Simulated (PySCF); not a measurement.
## Core-level binding energies of Ga(PH3)Et3

Ga(PH3)Et3, C6H18GaP.
Geometry (PBE0-D3(BJ)/def2-SVP, Å), atoms numbered from 1 in this order:
```
atom  x, y, z in Å
Ga1    0.014   -0.011   -0.601
P2    -0.004    0.016    2.034
H3    -1.077    0.636    2.728
H4     1.056    0.641    2.744
H5    -0.006   -1.208    2.754
C6     2.002   -0.048   -0.812
C7     2.696   -1.236   -0.155
H8     2.425    0.902   -0.441
H9     2.206   -0.049   -1.898
H10    3.786   -1.252   -0.332
H11    2.559   -1.238    0.941
H12    2.297   -2.196   -0.519
C13   -0.952    1.723   -0.847
C14   -0.263    2.934   -0.228
H15   -1.980    1.622   -0.457
H16   -1.071    1.875   -1.935
H17   -0.805    3.879   -0.408
H18   -0.162    2.836    0.868
H19    0.758    3.069   -0.621
C20   -1.010   -1.714   -0.820
C21   -2.407   -1.707   -0.208
H22   -0.416   -2.554   -0.419
H23   -1.080   -1.904   -1.907
H24   -2.963   -2.644   -0.390
H25   -2.376   -1.572    0.888
H26   -3.024   -0.884   -0.604
```

Computed with PySCF 2.14.0, delta-SCF UKS SCAN, pcX-2 on the ionised atom, pcseg-1 elsewhere, spin-free X2C. Binding energies are ΔSCF values: E(core-ionised, relaxed orbitals) − E(ground state) at a fixed geometry, referred to the vacuum level.

Problem. List the computed XPS lines with their assignment.

Solution. 
```json
{"atom(s)": "P2", "bonded to": "3 H and Ga", "level": "P 1s", "binding energy (eV)": "2151.11", "2p1/2 (eV)": "–", "above the level's lowest (eV)": "0.00", "count": "1"}
{"atom(s)": "C7/C14/C21", "bonded to": "C and 3 H", "level": "C 1s", "binding energy (eV)": "290.10", "2p1/2 (eV)": "–", "above the level's lowest (eV)": "+1.11", "count": "3"}
{"atom(s)": "C6/C13/C20", "bonded to": "C, 2 H and Ga", "level": "C 1s", "binding energy (eV)": "288.99", "2p1/2 (eV)": "–", "above the level's lowest (eV)": "0.00", "count": "3"}
{"atom(s)": "P2", "bonded to": "3 H and Ga", "level": "P 2p3/2", "binding energy (eV)": "137.50", "2p1/2 (eV)": "138.39", "above the level's lowest (eV)": "0.00", "count": "1"}
```

Lowest listed C 1s: C6/C13/C20, bonded to C, 2 H and Ga. Highest, 1.11 eV above it: C7/C14/C21, bonded to C and 3 H.

Problem. Which effective nuclear charge Zeff reproduces each element's mean 1s value in the hydrogen-like formula E = 13.606 eV × Zeff²?

Solution. C (Z = 6): mean 289.5 eV, Zeff = 4.61, Z − Zeff = 1.39; P (Z = 15): mean 2151.1 eV, Zeff = 12.57, Z − Zeff = 2.43. Means run over the listed sites, weighted by atom count.

The first atom of each set that the bonding makes equivalent was ionised and stands for the set. The 2p values add to the ΔSCF energy of one spin-free hole a correction within the shell (spin–orbit coupling, ligand field). 2p1/2 minus 2p3/2 (ligand field included): P 0.89 eV. No level of gallium is listed. Isolated species at its PBE0-D3(BJ)/def2-SVP geometry (one conformer only).

The run took 2.0 min wall, 4.4 min CPU on 2 threads, Intel Xeon Platinum 8259CL at 2.50 GHz (x86_64) (shared host), and the process peaked at 1.3 GiB of memory.
